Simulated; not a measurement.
Reactions of C₂H₃BrO (`CC(=O)Br`).

Program: an electronic-structure code. Geometries: PBE0-D4/def2-TZVP. ΔE: electronic, gas phase. CBS: MP2 limit from def2 TZ/QZ plus the TZ coupled-cluster correction, frozen cores. This one scheme is used for every species, atoms too. DFT in def2-TZVPP. No spin–orbit coupling; open shells (•) take unrestricted orbitals. Spin–orbit coupling would lower the free atoms: a little for C, O; clearly for Br. For Br outer-core shells are correlated without core-valence functions, so the limit isn't a true one: a few kJ/mol of doubt a bond, and 10 to 20 or more in all where bonds break to atoms. Scalar relativity is left out up to krypton. Each species was taken in one conformer, which may not be the lowest.

| reaction | ωB97M-V (kJ/mol) | CCSD/CBS(def2) (kJ/mol) |
| --- | --- | --- |
| `CC(=O)Br` + `C=CCO` → `C=CCOC(C)=O` + HBr | -51 | -49 |
| `CC(=O)Br` → Br• + `C[C]=O`• | 303 | 301 |
| `CC(=O)Br` → Br• + 2 C• + 3 H• + O• | 2746 | 2685 |
| `CC(=O)Br` + `OC1CCCCC1` → `CC(=O)OC1CCCCC1` + HBr | -29 | -26 |

Give the CCSD(T)/CBS values in the same order. (Best estimate.)

The calculation gave: -46, 316, 2745, -24 kJ/mol.

Largest T1 diagnostic: 0.019, for `C[C]=O`•.

Wall times of runs on species here: PBE0-D4/def2-TZVP vibrational analysis (4 runs), 3.5 to 60 s each. They ran on 2 to 4 threads of various AMD EPYC, Arm Neoverse and Intel Xeon processors (where recorded). Some shared hosts; development build.
